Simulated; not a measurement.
Calculated with an electronic-structure code (gas phase, PBE0-D4/def2-TZVP geometries, no zero-point term in ΔE). CCSD(T)/CBS adds triple-zeta CCSD(T) − MP2 to the extrapolated MP2 energy (def2 sets, frozen cores). This one scheme is used for every species. One conformer a species, not always the lowest.

Consider the ligand exchange at the Si–Cl bond: `N[SiH](Cl)Cl` + CH₃SH → `CS[SiH](N)Cl` + HCl.

```json
{"level": "CCSD/def2-SVP", "ΔE (kcal/mol)": "9.3"}
{"level": "HF/def2-QZVPP", "ΔE (kcal/mol)": "12.8"}
```

What does CCSD(T)/CBS give? (An estimate is asked.)

Computed: +8.4 kcal/mol. The listed levels differ from it by 0.9, 4.4 kcal/mol.

Largest T1 diagnostic among the species: 0.010.

In def2-TZVPP, CCSD(T) changes the Hartree–Fock value by −4.2 kcal/mol (the triples alone add −0.7 kcal/mol) and MP2 changes it by −4.4 kcal/mol. The D4 term adds −2.2 kcal/mol with B3LYP and −1.3 kcal/mol with PBE0; it sums over pairs of atoms, weighted by their polarisabilities, and B3LYP, whose exchange is more repulsive, gets the larger term.

B3LYP here is the variant with VWN-RPA as its local correlation; programs differ in this.

CCSD(T)/CBS has its own doubt, a few kJ/mol and more with outer-core shells, so smaller differences from it don't rank the levels.

Wall-clock times of runs on species here (2 to 11 atoms): CCSD(T)/def2-SVP single point (4 runs), 0.1 to 4.2 s each; PBE0-D4/def2-TZVP vibrational analysis (4 runs), 1.5 s to 2.6 min each. They ran on 2 to 4 threads of various AMD EPYC, Arm Neoverse and Intel Xeon processors (where recorded). Some hosts were shared with other jobs. The program was a development build.
